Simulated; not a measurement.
Neutral berkelium, 97 electrons, occupied as [Rn] 5f9 7s2. Method: scalar-relativistic Kohn-Sham, PBE, spin-polarised, spherical densities, finite nucleus; open shells are filled with parallel spins first (spin-orbit coupling, left out, can overturn this in heavy ions); Fermi nuclear charge, rms radius 5.82 fm (estimated from 0.836 A^(1/3) + 0.57 fm); computed with a radial shooting solver on a logarithmic mesh with Libxc functionals.

Normalised radial functions P(r) = r R(r), r in bohr:

r         7s down  5f down
0.002794   0.0363   0.0000
0.003305   0.0379   0.0000
0.00391    0.0391   0.0000
0.004625   0.0393   0.0000
0.005471   0.0385   0.0000
0.006472   0.0363   0.0000
0.007656   0.0323   0.0001
0.009057   0.0262   0.0001
0.01071    0.0178   0.0002
0.01278    0.0065   0.0004
0.01511   -0.0065   0.0008
0.01788   -0.0208   0.0014
0.02115   -0.0353   0.0024
0.02502   -0.0480   0.0043
0.02959   -0.0564   0.0075
0.03501   -0.0577   0.0128
0.04141   -0.0492   0.0215
0.04899   -0.0297   0.0353
0.05795   -0.0003   0.0565
0.06855    0.0341   0.0878
0.08109    0.0649   0.1319
0.09592    0.0811   0.1903
0.1144     0.0713   0.2658
0.1353     0.0329   0.3460
0.1601    -0.0256   0.4221
0.1893    -0.0830   0.4761
0.224     -0.1121   0.4858
0.2649    -0.0915   0.4296
0.3134    -0.0207   0.2947
0.3708     0.0737   0.0839
0.4386     0.1459  -0.1805
0.5188     0.1532  -0.4594
0.6137     0.0805  -0.7049
0.726     -0.0477  -0.8747
0.8588    -0.1764  -0.9473
1.024     -0.2492  -0.9247
1.211     -0.2254  -0.8342
1.433     -0.1122  -0.7066
1.695      0.0603  -0.5674
2.005      0.2481  -0.4351
2.372      0.4097  -0.3209
2.806      0.5172  -0.2292
3.319      0.5593  -0.1596
3.927      0.5375  -0.1085
4.645      0.4619  -0.0713
5.495      0.3539  -0.0448
6.5        0.2416  -0.0268
7.751      0.1422  -0.0146
9.169      0.0741  -0.0076
10.85      0.0326  -0.0035
12.83      0.0119  -0.0015
15.18      0.0035  -0.0005
17.95      0.0008  -0.0002
21.24      0.0001  0.0000

7s down: eigenvalue -3.790 eV, 6 radial nodes at r = 0.0139, 0.0580, 0.149, 0.326, 0.685, 1.60 bohr, <r> = 4.06 bohr, 90 % of the charge inside 6.03 bohr. 5f down: eigenvalue -1.988 eV, 1 radial node at r = 0.392 bohr, <r> = 1.30 bohr, 90 % of the charge inside 2.15 bohr.

The run behind this took 0.48 s of wall time on one thread (processor not recorded).
